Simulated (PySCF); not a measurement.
C7H15N2 (SMILES C[CH]N=C(C)NC(C)C), doublet, at a GFN2-xTB geometry.

Here is a job for PySCF.
```python
from pyscf import gto, scf, dft

mol = gto.Mole()
mol.atom = '''
    C     3.34900385    0.31032774   -0.65538033
    C     2.06030662    1.07116658   -0.67526564
    N     0.87108629    0.67628533   -0.30590455
    C     0.50267291   -0.34318910    0.42116950
    C     1.35154142   -1.14371165    1.37350255
    N    -0.81569897   -0.73239201    0.35379018
    C    -1.80278142    0.03730434   -0.37167900
    C    -2.30713256    1.22146102    0.45737020
    C    -2.94926986   -0.88426942   -0.77700676
    H     3.93505064    0.55762107   -1.54009566
    H     3.17177503   -0.76281394   -0.64031652
    H     3.95348824    0.57365750    0.21808120
    H     2.08546861    2.06334202   -1.10551251
    H     0.78595530   -1.38211992    2.27457911
    H     1.66923881   -2.08413685    0.91966500
    H     2.23401805   -0.57772322    1.65676201
    H    -1.17039874   -1.23072138    1.15780263
    H    -1.29504850    0.42063107   -1.26144456
    H    -3.01957096    1.80856277   -0.11545716
    H    -2.79464287    0.87154719    1.36604533
    H    -1.46763277    1.85600773    0.72822377
    H    -3.46127080   -1.26448192    0.10540756
    H    -2.57170339   -1.72757802   -1.34947080
    H    -3.66848333   -0.34358449   -1.38573217
'''
mol.basis = 'sto-3g'
mol.spin = 1
mol.verbose = 4
mol.build()

mf = dft.UKS(mol)
mf.xc = 'tpss'
mf.kernel()
```

**Question.** What Mulliken (on the basis functions themselves) charges in atom order does TPSS/STO-3G (PySCF) give?

**Answer.** C1 -0.22, C2 0.00, N3 -0.28, C4 0.15, C5 -0.22, N6 -0.29, C7 0.04, C8 -0.21, C9 -0.21, H10 0.07, H11 0.07, H12 0.07, H13 0.06, H14 0.07, H15 0.08, H16 0.08, H17 0.20, H18 0.10, H19 0.07, H20 0.06, H21 0.08, H22 0.07, H23 0.08, H24 0.08

**Question.** What is the computed nuclear repulsion energy (TPSS/STO-3G)?

**Answer.** 467.0745 Eh

**Question.** What is the computed HOMO energy (TPSS/STO-3G)?

**Answer.** -0.44 eV

**Question.** Predict the dipole moment from TPSS/STO-3G.

**Answer.** 2.08 D

**Question.** Estimate the total energy that TPSS/STO-3G returns for this input.

**Answer.** -761.211397 Ry

**Question.** Predict the number of basis functions from TPSS/STO-3G.

**Answer.** 60

These values belong to the state on which the SCF converged, which isn't shown to be the lowest.
